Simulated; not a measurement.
`C[S][Zn][SH]` + H₂ → `C[S][ZnH]` + H₂S at 600 K and 1 bar (hydrogenolysis of a Zn–S bond).

Program: an electronic-structure code. Geometries: PBE0-D4/def2-TZVP. ΔE: electronic, gas phase. CCSD(T)/CBS is the MP2 limit (def2-TZVPP, def2-QZVPP) plus CCSD(T) − MP2 in def2-TZVPP, frozen cores. This one scheme is used for every species. Scalar relativity is left out up to krypton. One conformer a species, not always the lowest.

| species | CCSD(T)/CBS energy (Eh) | H − E (kJ/mol) | S (J/(mol·K)) |
| --- | --- | --- | --- |
| `C[S][Zn][SH]` | -2614.45500 | 181.9 | 444.5 |
| H₂ | -1.17544 | 43.9 | 150.8 |
| `C[S][ZnH]` | -2216.62619 | 161.9 | 375.7 |
| H₂S | -398.97279 | 60.8 | 230.9 |

H − E and S are ideal-gas, rigid-rotor, harmonic terms from PBE0-D4/def2-TZVP, for one conformer and one mirror image of each species. The MP2-based limit puts H₂ 0.8 mEh under its directly extrapolated value; such offsets cancel only in part. 1 Eh = 2625.50 kJ/mol, R = 8.31446 J/(mol·K).

Question: By hand: ΔE, ΔH, ΔS and ΔG.

Answer: ΔE = (-2216.62619) + (-398.97279) − (-2614.45500) − (-1.17544) = 0.03146 Eh = 82.6 kJ/mol. Δ(H − E) = 161.9 + 60.8 − 181.9 − 43.9 = -3.1, so ΔH = 79.5 kJ/mol. ΔS = 375.7 + 230.9 − 444.5 − 150.8 = 11.3 J/(mol·K). ΔG = 79.5 − 600 × (11.3)/1000 = 72.7 kJ/mol.

Question: By hand: the equilibrium constant, and the temperature at which ΔG would vanish if ΔH and ΔS stayed fixed.

Answer: log₁₀ K = −ΔG/(RT ln 10) = -6.3. ΔG = 0 at ΔH/ΔS = 7035 K, far beyond where these terms or the molecules hold.

The number of gas molecules stays the same, so ΔS is small and ΔH decides. A doubt of 5 kJ/mol in ΔE shifts log₁₀ K by 0.4 here. Other conformers and mirror images would add mixing entropy, several J/(mol·K) or more a flexible species. These are equilibria of isolated gas molecules and say nothing of rates. Largest T1 diagnostic: 0.014 (customary marks: 0.02 for closed shells, 0.045 for open ones).

Wall times of runs on species here (2 to 8 atoms): CCSD(T)/def2-TZVPP single point (2 runs), 0.1 to 0.3 s each on 2 threads; PBE0-D4/def2-TZVPP single point (4 runs), 0.05 to 2.9 s each on 2 to 4 threads; CCSD(T)/def2-QZVPP single point (2 runs), 0.15 to 8 s each on 2 threads; PBE0-D4/def2-TZVP relaxation (4 runs), 0.15 to 59 s each on 2 to 4 threads; PBE0-D4/def2-TZVP vibrational analysis (4 runs), 0.15 to 87 s each on 2 to 4 threads. The processor was Arm Neoverse V2 (where recorded). Some hosts were shared with other jobs. The program was a development build.
